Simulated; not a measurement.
These are the eigenvalues of the occupied orbitals of an atom or ion with whole-number occupations (hartree). Method: Dirac Kohn-Sham, PBEsol, spin-unpolarised, spherical densities, finite nucleus; Fermi nuclear charge, rms radius of each element as measured or else 0.836 A^(1/3) + 0.57 fm; computed with a radial shooting solver on a logarithmic mesh with Libxc functionals.

orbital  eigenvalue
1s1/2     -5772.494
2s1/2     -1132.626
2p1/2     -1099.313
2p3/2     -835.1607
3s1/2     -296.7766
3p1/2     -280.9508
3p3/2     -218.1795
3d3/2     -193.3129
3d5/2     -181.6480
4s1/2     -80.94315
4p1/2     -73.43151
4p3/2     -56.09141
4d3/2     -44.28482
4d5/2     -41.28404
4f5/2     -25.72477
4f7/2     -24.87204
5s1/2     -19.27643
5p1/2     -16.07993
5p3/2     -11.42348
5d3/2      -6.75438
5d5/2      -6.07448
6s1/2      -2.96578
6p1/2      -1.96353
6p3/2      -1.19498
5f5/2      -0.84493
5f7/2      -0.73429
7s1/2      -0.26365
6d3/2      -0.17900
7p1/2      -0.10272

Which element is it, and in what charge state? The configuration may be excited. Open shells, if any, fill j = l - 1/2 first.

Answer. Z = 104, rutherfordium, charge 0: Rf in [Hg] 5f14 6p5 6d2 7s2 7p1. The list shows which subshells hold electrons but not how many an open one holds; the 1s level, -5772.5 hartree, gives Z - s = 107.4 by -(Z - s)^2/2, which with screening and relativity narrows Z to a few neighbours, and the depths of the outer levels then fix element, charge and occupations together.

Timing: the run behind this took 0.27 s on one thread (processor not recorded).
